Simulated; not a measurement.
The gradient vanishes at this geometry of GeI2 (point group C2v).

```xyz
3

Ge    -0.0064     0.0040     1.0660
I      1.0166    -1.7227    -0.5205
I     -1.0102     1.7187    -0.5455
```
Charge 0, spin multiplicity 1.

Problem. Minimum or saddle, according to r2SCAN/def2-TZVP with def2 ECPs, unrestricted as run?

Solution. Minimum. Vibrational wavenumbers (cm⁻¹): 75, 230, 233. No other multiplicity that converged ends lower. At this point <S²> = 0.00. Spin–orbit coupling is left out, which matters for heavy atoms.
